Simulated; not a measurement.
All-electron atom: the radium ion Ra3+ in [Xe] 4f14 5d9 6s2 6p5 7s1 (not the ground configuration).

All-electron calculation, scalar-relativistic Kohn-Sham, PBEsol, spin-polarised, spherical densities, finite nucleus; open shells are filled with parallel spins first (spin-orbit coupling, left out, can overturn this in heavy ions); Fermi nuclear charge, rms radius 5.7211 fm. Program: a radial shooting solver on a logarithmic mesh with Libxc functionals.

Energy parts (eV):
| part | energy |
|---|---|
| total | -678979.00 |
| kinetic | 784049.18 |
| electron-nucleus | -1704071.07 |
| Hartree | 252702.11 |
| exchange-correlation | -11659.21 |

Orbitals (lengths in bohr, moments of r in powers of bohr; r(max) is where P^2 peaks):
| orbital | occ. | eigenvalue (eV) | <r> | <r^4> | <1/r> | r(max) |
|---|---|---|---|---|---|---|
| 1s up | 1 | -104123.8 | 0.01457 | 2.477e-07 | 113.4 | 0.008788 |
| 1s down | 1 | -104123.8 | 0.01457 | 2.477e-07 | 113.4 | 0.008788 |
| 2s up | 1 | -19169.62 | 0.06122 | 0.00003465 | 26.71 | 0.05168 |
| 2s down | 1 | -19169.43 | 0.06122 | 0.00003465 | 26.71 | 0.05168 |
| 2p up | 3 | -16169.58 | 0.05640 | 0.00003025 | 22.83 | 0.04364 |
| 2p down | 3 | -16169.40 | 0.05640 | 0.00003025 | 22.83 | 0.04364 |
| 3s up | 1 | -4783.509 | 0.1579 | 0.001228 | 9.879 | 0.1459 |
| 3s down | 1 | -4783.396 | 0.1579 | 0.001228 | 9.879 | 0.1459 |
| 3p up | 3 | -3940.237 | 0.1611 | 0.001421 | 8.772 | 0.1476 |
| 3p down | 3 | -3940.115 | 0.1611 | 0.001421 | 8.772 | 0.1476 |
| 3d up | 5 | -3155.546 | 0.1463 | 0.001092 | 8.180 | 0.1204 |
| 3d down | 5 | -3155.382 | 0.1463 | 0.001092 | 8.180 | 0.1204 |
| 4s up | 1 | -1201.274 | 0.3440 | 0.02554 | 4.293 | 0.3260 |
| 4s down | 1 | -1201.060 | 0.3440 | 0.02554 | 4.293 | 0.3260 |
| 4p up | 3 | -925.1392 | 0.3688 | 0.03487 | 3.815 | 0.3464 |
| 4p down | 3 | -924.9292 | 0.3687 | 0.03486 | 3.815 | 0.3464 |
| 4d up | 5 | -629.5238 | 0.3842 | 0.04479 | 3.444 | 0.3502 |
| 4d down | 5 | -629.2819 | 0.3842 | 0.04474 | 3.444 | 0.3503 |
| 4f up | 7 | -309.9233 | 0.3874 | 0.05730 | 3.088 | 0.3077 |
| 4f down | 7 | -309.6537 | 0.3873 | 0.05713 | 3.089 | 0.3077 |
| 5s up | 1 | -278.6518 | 0.7296 | 0.4979 | 1.898 | 0.6879 |
| 5s down | 1 | -277.7236 | 0.7291 | 0.4968 | 1.900 | 0.6876 |
| 5p up | 3 | -195.5619 | 0.8209 | 0.8205 | 1.644 | 0.7634 |
| 5p down | 3 | -194.5230 | 0.8204 | 0.8187 | 1.646 | 0.7630 |
| 5d up | 5 | -104.0691 | 0.9796 | 1.809 | 1.344 | 0.8754 |
| 5d down | 4 | -102.9437 | 0.9790 | 1.805 | 1.345 | 0.8749 |
| 6s up | 1 | -65.1630 | 1.601 | 11.52 | 0.8186 | 1.481 |
| 6s down | 1 | -64.0158 | 1.600 | 11.48 | 0.8189 | 1.481 |
| 6p up | 3 | -44.4825 | 1.917 | 24.25 | 0.6721 | 1.746 |
| 6p down | 2 | -43.3131 | 1.914 | 24.06 | 0.6731 | 1.746 |
| 6d up | 0 | -23.6574 | 2.655 | 93.05 | 0.4776 | 2.351 |
| 6d down | 0 | -22.3991 | 2.649 | 92.55 | 0.4791 | 2.339 |
| 7s up | 1 | -22.3978 | 3.405 | 226.1 | 0.3756 | 3.229 |
| 7s down | 0 | -21.0956 | 3.411 | 227.6 | 0.3748 | 3.238 |
| 7p up | 0 | -16.8148 | 4.085 | 471.0 | 0.3131 | 3.878 |

The highest occupied level is 7s up at -22.398 eV. The configuration is held as typed, so some empty levels lie below it. Spin moment in Bohr magnetons: 3. The electron density at the nucleus is 4.842e+06 e/bohr^3 (large components only). Summed over all electrons, <r^2> = 60.47 bohr^2, which gives a Langevin (diamagnetic) susceptibility term of -47.9 x 10^-6 cm^3/mol. The density falls to 0.001 e/bohr^3 at r = 4.38 bohr. The spin density at the nucleus is 194.3 e/bohr^3 (1s -0.8, 2s -2.0, 3s 0.4, 4s 2.3, 5s -10.2, 6s -0.6, 7s 205.1).

The run behind this took 0.32 s of wall time on one thread (processor not recorded).
